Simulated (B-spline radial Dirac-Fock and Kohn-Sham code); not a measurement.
## How the levels of astatine move as electrons are removed

Level of theory: ΔSCF Dirac-Fock with Breit, self-energy and vacuum polarisation, finite nucleus, configuration average; a radial finite-basis atomic code. Each ion is free and in its tabulated ground configuration. The model has no electron correlation.

Reference: At⁴⁺, [Xe] 4f14 5d10 6s2 6p1, with L2 (2p1/2) 16829.7 eV, M1 (3s) 4372.3 eV, M2 (3p1/2) 4053.6 eV, N6 (4f5/2) 258.1 eV, O1 (5s) 250.7 eV, Kα1 (K-L3) 81512.6 eV, Kβ1 (K-M3) 92303.8 eV, Lℓ (L3-M1) 9887.5 eV. Shifts from it, in eV (a dash: the subshell is empty, belongs to an open shell averaged over j, or its hole state is left out as unreliable):

| ion | configuration | L2 (2p1/2) | M1 (3s) | M2 (3p1/2) | N6 (4f5/2) | O1 (5s) | Kα1 | Kβ1 | Lℓ |
| --- | --- | --- | --- | --- | --- | --- | --- | --- | --- |
| At⁵⁺ | [Xe] 4f14 5d10 6s2 | ? | ? | ? | ? | ? | ? | ? | ? |
| At⁶⁺ | [Xe] 4f14 5d10 6s1 | +29.2 | +28.8 | +28.9 | +28.7 | – | +0.35 | +0.57 | +0.31 |
| At⁷⁺ | [Xe] 4f14 5d10 | +45.6 | +45.0 | +45.2 | +44.8 | +43.3 | +0.68 | +1.03 | +0.47 |
| At⁸⁺ | [Xe] 4f14 5d9 | +69.7 | +68.8 | +69.0 | +68.0 | +64.7 | +0.61 | +1.34 | +0.83 |
| At⁹⁺ | [Xe] 4f14 5d8 | +94.9 | +93.5 | +93.7 | +92.0 | +86.8 | +0.54 | +1.72 | +1.26 |
| At¹⁰⁺ | [Xe] 4f14 5d7 | +120.9 | +119.1 | +119.3 | +116.8 | +109.5 | +0.48 | +2.18 | +1.75 |
| At¹¹⁺ | [Xe] 4f14 5d6 | +147.9 | +145.5 | +145.7 | +142.3 | +132.7 | +0.44 | +2.71 | +2.30 |
| At¹²⁺ | [Xe] 4f14 5d5 | +175.8 | +172.7 | +173.0 | +168.6 | +156.4 | +0.39 | +3.32 | +2.92 |
| At¹³⁺ | [Xe] 4f14 5d4 | +204.5 | +200.7 | +201.0 | +195.5 | +180.7 | +0.37 | +4.02 | +3.61 |

Task: Give the missing shifts for At⁵⁺.

Result: L2 (2p1/2) +13.4, M1 (3s) +13.3, M2 (3p1/2) +13.3, N6 (4f5/2) +13.2, O1 (5s) +13.0, Kα1 +0.19, Kβ1 +0.31, Lℓ +0.09 (eV).

Over this range L2 (2p1/2) moves by +204.5 eV and Kα1 by +0.4 eV: a line is a difference of two levels that shift in the same direction.

Values without a named source are computed, but for edge energies of neutral atoms, which are taken from tables.
